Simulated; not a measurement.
Results at the PBE0-D4/def2-TZVP geometry: LUMO energy (PBE0/def2-TZVPP) -0.96 eV; size of the dipole moment (PBE/def2-TZVPP) 2.82 D; size of the dipole moment (ωB97M-V/def2-TZVPP) 2.89 D.

Problem. Which molecule gave them?
A. `C=C[SiH](O)I`
B. `IC1C[SiH2]O1`
C. `OC1(I)C[SiH2]1`
D. `B[SiH](F)C=C`

Solution. B. The others give `B[SiH](F)C=C`: -2.56, 1.46, 1.47; `C=C[SiH](O)I`: -0.99, 1.83, 1.97; `OC1(I)C[SiH2]1`: -1.15, 2.19, 2.19.

Wall-clock time of a run on species here: PBE0-D4/def2-TZVP vibrational analysis, 2.5 min. It ran on 4 threads of Arm Neoverse V2. Shared host; development build.
